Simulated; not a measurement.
## Molecular dynamics of H$_{3}$OSeSi, charge -1

Input:

```yaml
crystal:
  periodic: [false, false, false]
  atoms:
    - { symbol: O, position_ang: [-1.216335, -1.413416, -0.46613] }
    - { symbol: Si, position_ang: [-0.550771, 0.003128, -0.375113] }
    - { symbol: Se, position_ang: [0.992289, 0.413443, 1.411345] }
    - { symbol: H, position_ang: [0.295945, 0.466094, -1.574189] }
    - { symbol: H, position_ang: [-1.405187, 1.241713, -0.031461] }
    - { symbol: H, position_ang: [1.884059, -0.710964, 1.035559] }
total_charge: -1
basis:
  gaussian: { orbitals: def2-SVP }
hamiltonian:
  xc: lda
md:
  timestep: 0.5
  n_steps: 150
  ensemble: nvt_langevin
  temperature: 500.0
  initial_velocities: maxwell_boltzmann
  seed: 548656
  friction: 0.05
scf:
  lower_state_search: "off"
```

Launched with:

```bash
$ dft run input.yaml --threads 1 --pin off --max-ram 2048MiB --backend cpu --events-out ev --progress --plain --runs-dir out
```

It starts from a relaxed structure.

Output, in part (one step line in 2, the closing report, with atoms numbered from 0):

```
md step     0: t =     0.00 fs  T =   416.7 K  F+E_penalty+E_count = -75173.37017733 eV  E_kin = 0.323150 eV  (17 SCF iters)
md step     2: t =     1.00 fs  T =   371.6 K  F+E_penalty+E_count = -75173.35896019 eV  E_kin = 0.288217 eV  (21 SCF iters)
md step     4: t =     2.00 fs  T =   285.2 K  F+E_penalty+E_count = -75173.32799265 eV  E_kin = 0.221203 eV  (21 SCF iters)
md step     6: t =     3.00 fs  T =   346.0 K  F+E_penalty+E_count = -75173.29816748 eV  E_kin = 0.268374 eV  (21 SCF iters)
md step     8: t =     4.00 fs  T =   285.5 K  F+E_penalty+E_count = -75173.27277442 eV  E_kin = 0.221429 eV  (21 SCF iters)
md step    10: t =     5.00 fs  T =   330.7 K  F+E_penalty+E_count = -75173.26394966 eV  E_kin = 0.256441 eV  (21 SCF iters)
md step    12: t =     6.00 fs  T =   383.1 K  F+E_penalty+E_count = -75173.25517877 eV  E_kin = 0.297137 eV  (21 SCF iters)
md step    14: t =     7.00 fs  T =   358.5 K  F+E_penalty+E_count = -75173.24605673 eV  E_kin = 0.278044 eV  (21 SCF iters)
md step    16: t =     8.00 fs  T =   331.5 K  F+E_penalty+E_count = -75173.23753415 eV  E_kin = 0.257104 eV  (21 SCF iters)
md step    18: t =     9.00 fs  T =   397.8 K  F+E_penalty+E_count = -75173.22272510 eV  E_kin = 0.308486 eV  (21 SCF iters)
md step    20: t =    10.00 fs  T =   361.6 K  F+E_penalty+E_count = -75173.21275840 eV  E_kin = 0.280423 eV  (21 SCF iters)
md step    22: t =    11.00 fs  T =   327.7 K  F+E_penalty+E_count = -75173.21326098 eV  E_kin = 0.254139 eV  (21 SCF iters)
md step    24: t =    12.00 fs  T =   361.5 K  F+E_penalty+E_count = -75173.22107862 eV  E_kin = 0.280368 eV  (21 SCF iters)
md step    26: t =    13.00 fs  T =   246.2 K  F+E_penalty+E_count = -75173.23574935 eV  E_kin = 0.190971 eV  (21 SCF iters)
md step    28: t =    14.00 fs  T =   326.3 K  F+E_penalty+E_count = -75173.24528671 eV  E_kin = 0.253048 eV  (21 SCF iters)
md step    30: t =    15.00 fs  T =   330.3 K  F+E_penalty+E_count = -75173.25081665 eV  E_kin = 0.256175 eV  (21 SCF iters)
md step    32: t =    16.00 fs  T =   320.3 K  F+E_penalty+E_count = -75173.23854030 eV  E_kin = 0.248421 eV  (21 SCF iters)
md step    34: t =    17.00 fs  T =   199.4 K  F+E_penalty+E_count = -75173.21466750 eV  E_kin = 0.154668 eV  (21 SCF iters)
md step    36: t =    18.00 fs  T =   210.8 K  F+E_penalty+E_count = -75173.19672379 eV  E_kin = 0.163522 eV  (21 SCF iters)
md step    38: t =    19.00 fs  T =   224.2 K  F+E_penalty+E_count = -75173.18898985 eV  E_kin = 0.173911 eV  (21 SCF iters)
md step    40: t =    20.00 fs  T =   227.6 K  F+E_penalty+E_count = -75173.19221763 eV  E_kin = 0.176517 eV  (21 SCF iters)
md step    42: t =    21.00 fs  T =   198.9 K  F+E_penalty+E_count = -75173.19429091 eV  E_kin = 0.154252 eV  (21 SCF iters)
md step    44: t =    22.00 fs  T =   257.0 K  F+E_penalty+E_count = -75173.18998387 eV  E_kin = 0.199328 eV  (21 SCF iters)
md step    46: t =    23.00 fs  T =   268.3 K  F+E_penalty+E_count = -75173.18196066 eV  E_kin = 0.208083 eV  (21 SCF iters)
md step    48: t =    24.00 fs  T =   203.9 K  F+E_penalty+E_count = -75173.18041006 eV  E_kin = 0.158168 eV  (21 SCF iters)
md step    50: t =    25.00 fs  T =   353.3 K  F+E_penalty+E_count = -75173.20209736 eV  E_kin = 0.273970 eV  (21 SCF iters)
md step    52: t =    26.00 fs  T =   341.0 K  F+E_penalty+E_count = -75173.22667886 eV  E_kin = 0.264490 eV  (21 SCF iters)
md step    54: t =    27.00 fs  T =   407.9 K  F+E_penalty+E_count = -75173.23724800 eV  E_kin = 0.316366 eV  (21 SCF iters)
md step    56: t =    28.00 fs  T =   479.6 K  F+E_penalty+E_count = -75173.23856850 eV  E_kin = 0.371975 eV  (21 SCF iters)
md step    58: t =    29.00 fs  T =   386.2 K  F+E_penalty+E_count = -75173.22646448 eV  E_kin = 0.299503 eV  (22 SCF iters)
md step    60: t =    30.00 fs  T =   484.1 K  F+E_penalty+E_count = -75173.21162235 eV  E_kin = 0.375482 eV  (22 SCF iters)
md step    62: t =    31.00 fs  T =   451.0 K  F+E_penalty+E_count = -75173.20439972 eV  E_kin = 0.349805 eV  (22 SCF iters)
md step    64: t =    32.00 fs  T =   420.8 K  F+E_penalty+E_count = -75173.20039089 eV  E_kin = 0.326380 eV  (22 SCF iters)
md step    66: t =    33.00 fs  T =   330.2 K  F+E_penalty+E_count = -75173.20927398 eV  E_kin = 0.256092 eV  (22 SCF iters)
md step    68: t =    34.00 fs  T =   260.9 K  F+E_penalty+E_count = -75173.23255437 eV  E_kin = 0.202321 eV  (21 SCF iters)
md step    70: t =    35.00 fs  T =   369.5 K  F+E_penalty+E_count = -75173.25999171 eV  E_kin = 0.286564 eV  (21 SCF iters)
md step    72: t =    36.00 fs  T =   363.1 K  F+E_penalty+E_count = -75173.28132176 eV  E_kin = 0.281574 eV  (21 SCF iters)
md step    74: t =    37.00 fs  T =   384.3 K  F+E_penalty+E_count = -75173.29391113 eV  E_kin = 0.298020 eV  (21 SCF iters)
md step    76: t =    38.00 fs  T =   314.7 K  F+E_penalty+E_count = -75173.30112031 eV  E_kin = 0.244032 eV  (21 SCF iters)
md step    78: t =    39.00 fs  T =   342.3 K  F+E_penalty+E_count = -75173.30438881 eV  E_kin = 0.265453 eV  (21 SCF iters)
md step    80: t =    40.00 fs  T =   310.6 K  F+E_penalty+E_count = -75173.30532712 eV  E_kin = 0.240872 eV  (21 SCF iters)
md step    82: t =    41.00 fs  T =   359.8 K  F+E_penalty+E_count = -75173.30919753 eV  E_kin = 0.279018 eV  (21 SCF iters)
md step    84: t =    42.00 fs  T =   280.4 K  F+E_penalty+E_count = -75173.30547446 eV  E_kin = 0.217438 eV  (21 SCF iters)
md step    86: t =    43.00 fs  T =   290.3 K  F+E_penalty+E_count = -75173.28399826 eV  E_kin = 0.225163 eV  (21 SCF iters)
md step    88: t =    44.00 fs  T =   273.5 K  F+E_penalty+E_count = -75173.24230868 eV  E_kin = 0.212080 eV  (22 SCF iters)
md step    90: t =    45.00 fs  T =   244.4 K  F+E_penalty+E_count = -75173.19966334 eV  E_kin = 0.189520 eV  (22 SCF iters)
md step    92: t =    46.00 fs  T =   211.0 K  F+E_penalty+E_count = -75173.16478581 eV  E_kin = 0.163606 eV  (22 SCF iters)
md step    94: t =    47.00 fs  T =   227.8 K  F+E_penalty+E_count = -75173.14755803 eV  E_kin = 0.176640 eV  (22 SCF iters)
md step    96: t =    48.00 fs  T =   291.4 K  F+E_penalty+E_count = -75173.15214223 eV  E_kin = 0.226027 eV  (22 SCF iters)
md step    98: t =    49.00 fs  T =   438.0 K  F+E_penalty+E_count = -75173.18128392 eV  E_kin = 0.339695 eV  (22 SCF iters)
md step   100: t =    50.00 fs  T =   412.0 K  F+E_penalty+E_count = -75173.21279671 eV  E_kin = 0.319563 eV  (22 SCF iters)
md step   102: t =    51.00 fs  T =   447.0 K  F+E_penalty+E_count = -75173.22524767 eV  E_kin = 0.346678 eV  (22 SCF iters)
md step   104: t =    52.00 fs  T =   387.3 K  F+E_penalty+E_count = -75173.22028441 eV  E_kin = 0.300393 eV  (22 SCF iters)
md step   106: t =    53.00 fs  T =   434.9 K  F+E_penalty+E_count = -75173.20554503 eV  E_kin = 0.337275 eV  (22 SCF iters)
md step   108: t =    54.00 fs  T =   382.0 K  F+E_penalty+E_count = -75173.17968535 eV  E_kin = 0.296274 eV  (22 SCF iters)
md step   110: t =    55.00 fs  T =   431.3 K  F+E_penalty+E_count = -75173.13299036 eV  E_kin = 0.334495 eV  (22 SCF iters)
md step   112: t =    56.00 fs  T =   381.9 K  F+E_penalty+E_count = -75173.08046892 eV  E_kin = 0.296161 eV  (22 SCF iters)
md step   114: t =    57.00 fs  T =   413.6 K  F+E_penalty+E_count = -75173.05416497 eV  E_kin = 0.320779 eV  (22 SCF iters)
md step   116: t =    58.00 fs  T =   437.5 K  F+E_penalty+E_count = -75173.03314302 eV  E_kin = 0.339295 eV  (21 SCF iters)
md step   118: t =    59.00 fs  T =   419.1 K  F+E_penalty+E_count = -75173.02262894 eV  E_kin = 0.325056 eV  (22 SCF iters)
md step   120: t =    60.00 fs  T =   335.4 K  F+E_penalty+E_count = -75173.04506690 eV  E_kin = 0.260120 eV  (22 SCF iters)
md step   122: t =    61.00 fs  T =   300.9 K  F+E_penalty+E_count = -75173.07530251 eV  E_kin = 0.233330 eV  (22 SCF iters)
md step   124: t =    62.00 fs  T =   385.2 K  F+E_penalty+E_count = -75173.10869255 eV  E_kin = 0.298747 eV  (22 SCF iters)
md step   126: t =    63.00 fs  T =   489.2 K  F+E_penalty+E_count = -75173.14161725 eV  E_kin = 0.379373 eV  (22 SCF iters)
md step   128: t =    64.00 fs  T =   526.2 K  F+E_penalty+E_count = -75173.16500593 eV  E_kin = 0.408119 eV  (22 SCF iters)
md step   130: t =    65.00 fs  T =   772.4 K  F+E_penalty+E_count = -75173.18982184 eV  E_kin = 0.599023 eV  (22 SCF iters)
md step   132: t =    66.00 fs  T =   812.3 K  F+E_penalty+E_count = -75173.21504634 eV  E_kin = 0.629952 eV  (21 SCF iters)
md step   134: t =    67.00 fs  T =   773.7 K  F+E_penalty+E_count = -75173.24337563 eV  E_kin = 0.600073 eV  (21 SCF iters)
md step   136: t =    68.00 fs  T =   793.7 K  F+E_penalty+E_count = -75173.26103832 eV  E_kin = 0.615550 eV  (21 SCF iters)
md step   138: t =    69.00 fs  T =   683.5 K  F+E_penalty+E_count = -75173.27383641 eV  E_kin = 0.530090 eV  (21 SCF iters)
md step   140: t =    70.00 fs  T =   717.6 K  F+E_penalty+E_count = -75173.29217201 eV  E_kin = 0.556519 eV  (21 SCF iters)
md step   142: t =    71.00 fs  T =   847.1 K  F+E_penalty+E_count = -75173.30704375 eV  E_kin = 0.656954 eV  (21 SCF iters)
md step   144: t =    72.00 fs  T =   855.8 K  F+E_penalty+E_count = -75173.29380083 eV  E_kin = 0.663691 eV  (20 SCF iters)
md step   146: t =    73.00 fs  T =   551.4 K  F+E_penalty+E_count = -75173.26898232 eV  E_kin = 0.427635 eV  (21 SCF iters)
md step   148: t =    74.00 fs  T =   445.8 K  F+E_penalty+E_count = -75173.25004925 eV  E_kin = 0.345731 eV  (21 SCF iters)
md step   150: t =    75.00 fs  T =   469.4 K  F+E_penalty+E_count = -75173.23762641 eV  E_kin = 0.364062 eV  (21 SCF iters)
Total energy: -75173.23765393 eV, -2762.5655295314 hartree
Atom 0 at    -0.970196    -1.318393    -0.750512 Å, force    -0.685327    -1.885388    -0.705119 eV/Å
Atom 1 at    -0.465932     0.076473    -0.391606 Å, force     1.790965     1.534255     0.547377 eV/Å
Atom 2 at     0.964399     0.273742     1.563967 Å, force    -0.107141    -0.075549    -0.106642 eV/Å
Atom 3 at     0.545781     0.842442    -1.323335 Å, force    -0.467120    -0.261270     0.062077 eV/Å
Atom 4 at    -1.397719     1.089949     0.141471 Å, force    -0.719659     0.750653     0.129712 eV/Å
Atom 5 at     1.944963    -0.560426     0.840321 Å, force     0.188283    -0.062700     0.072595 eV/Å
Dipole moment:     0.534908     0.378232     0.542199 e Å
```

The run went to its last step. A run of 0.075 ps of so small a system gives no equilibrium averages. Limits of this set-up: an anion without diffuse functions, the dipole of an ion depends on the origin.

The same pairs are bonded in the first frame and the last. Pairs count as bonded within 1.25 times the sum of covalent radii (0.12 Å more for H–H).

Last frame:

```xyz
6
Properties=species:S:1:pos:R:3
O -0.970 -1.318 -0.750
Si -0.466 0.076 -0.392
Se 0.964 0.274 1.564
H 0.546 0.842 -1.323
H -1.398 1.090 0.141
H 1.945 -0.560 0.840
```

The run took 2.1 min on 1 thread of Arm Neoverse V2, with other jobs on the host, peak memory 0.1 GiB.
